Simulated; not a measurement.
Consider the isomerisation: `C=C(C)CC(C)C` → `C1CCCCCC1`.

Program: an electronic-structure code. Geometries: PBE0-D4/def2-TZVP. ΔE: electronic, gas phase. CCSD(T)/CBS is the MP2 limit (def2-TZVPP, def2-QZVPP) plus CCSD(T) − MP2 in def2-TZVPP, frozen cores. DFT in def2-TZVPP. One conformer a species, not always the lowest.

CCSD(T)/CBS gives -47.9 kJ/mol.

Task: Another level gave -48.0 kJ/mol. Which?
A. B2PLYP/def2-TZVPP
B. BLYP-D4/def2-TZVPP
C. CCSD(T)/def2-TZVPP
D. PBE0-D4/def2-TZVPP

Result: C. CCSD(T)/def2-TZVPP -48.0, PBE0-D4 -61.9, B2PLYP -40.1, BLYP-D4 -28.1 kJ/mol.

Largest T1 diagnostic among the species: 0.009.

In def2-TZVPP, CCSD(T) changes the Hartree–Fock value by −11.0 kJ/mol (the triples alone add +2.6 kJ/mol) and MP2 changes it by −15.5 kJ/mol. At CCSD(T), def2-SVP lies −7.9 kJ/mol from the extrapolated value and def2-TZVPP −0.1 kJ/mol. From r2SCAN to r2SCAN0 (25 % exact exchange), in def2-TZVPP and without D4, ΔE moves by −10.0 kJ/mol.

CCSD(T)/CBS has its own doubt, a few kJ/mol and more with outer-core shells, so smaller differences from it don't rank the levels.

Wall-clock times of runs on species here (21 atoms): BLYP-D4/def2-TZVPP single point (2 runs), 2.5 to 3.5 s each; PBE0-D4/def2-TZVP relaxation (2 runs), 11 to 35 s each. They ran on one NVIDIA H100 GPU, with 2 threads of AMD EPYC 7R13. The hosts and some GPUs were shared, and the program was a development build.
